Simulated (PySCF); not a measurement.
# Cm(III) with more and more H2O

Computed with PySCF 2.14.0, PBE0, def2-SVP on the ligands, density fitting, scalar-relativistic core potentials, no spin-orbit coupling, vacuum. The metal has Stuttgart RSC 1997 with ECP60. Each complex is relaxed within the symmetry of its template. Distances are means of the shortest metal–ligand contacts, charges and spins Mulliken's; removal energies are rigid, with the ligand's formal charge and no counterpoise, so too large; for an anion taken off a cation in vacuum most of it is the attraction of opposite charges, and multiply charged cations can part far more cheaply with an electron moved from ligand to metal.

```tsv
complex	state	point group	M–H2O (Å)	charge on M (e)	spin on M (e)	HOMO–LUMO gap (eV)	removal of one H2O (eV)	strongest infrared band, degenerate modes summed (cm⁻¹)	unstable modes (below −25 cm⁻¹)
[Cm(H2O)]3+	octet	C2v	2.222	2.58	7.00	5.77	5.11	3397	0
[Cm(H2O)4]3+	octet	S4	2.335	1.66	7.03	7.79	3.35	–	not given
```

**Question.** What does the calculation give for [Cm(H2O)2]3+?

**Answer.** state: octet, point group: nearly C2, M–H2O (Å): 2.263, charge on M (e): 2.23, spin on M (e): 7.01, HOMO–LUMO gap (eV): 6.50, removal of one H2O (eV): 4.32, unstable modes (below −25 cm⁻¹): 1.
```xyz
7

Cm    1.2025    0.0470   -0.0019
O    -0.1797    0.0318    1.7898
H    -0.0494    0.4902    2.6610
H    -1.0337   -0.4576    1.9153
O    -0.1821   -0.0489   -1.7896
H    -0.0387   -0.5346   -2.6439
H    -1.0505    0.4097   -1.9308
```

The more ligands, the longer each bond and the weaker the last ligand is held.

Members with unstable modes aren't minima as they stand: saddle points kept by symmetry or, where the modes are soft, flat surfaces and noise. Moved off a saddle point of the template and relaxed again: [Cm(H2O)2]3+, [Cm(H2O)4]3+. One start shape was tried for each, so a minimum needn't be the lowest isomer. Open shells may have lower solutions than those found.

Cost: 11 timed runs behind this (inputs of 4 to 13 atoms) needed 1.5 s to 7.4 min of wall time each (median 35 s), on 4 threads of various Arm Neoverse and Intel Xeon processors. The hosts were shared with other jobs.
